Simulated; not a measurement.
Results at the PBE0-D4/def2-TZVP geometry: HOMO energy (ωB97M-V/def2-TZVPP) -9.39 eV; LUMO energy (ωB97M-V/def2-TZVPP) 0.60 eV; HOMO energy (B3LYP/def2-TZVPP) -7.12 eV.

Each molecule was computed in one conformer, which needn't be the lowest.

Q: Which molecule gave them?
A. `CCCCC(=O)CCCC`
B. `C1CSCS1`
C. `Cc1ccccc1C(=O)O`
D. `CC(=O)Oc1ccccc1`

A: C. The others give `C1CSCS1`: -8.67, 2.04, -6.22; `CC(=O)Oc1ccccc1`: -9.21, 1.69, -6.91; `CCCCC(=O)CCCC`: -9.43, 1.95, -6.79.

B3LYP here is the variant with VWN-RPA as its local correlation; programs differ in this.

Wall time of a run on species here: PBE0-D4/def2-TZVP vibrational analysis, 2.9 min. It ran on 4 threads of Arm Neoverse V1. Shared host; development build.
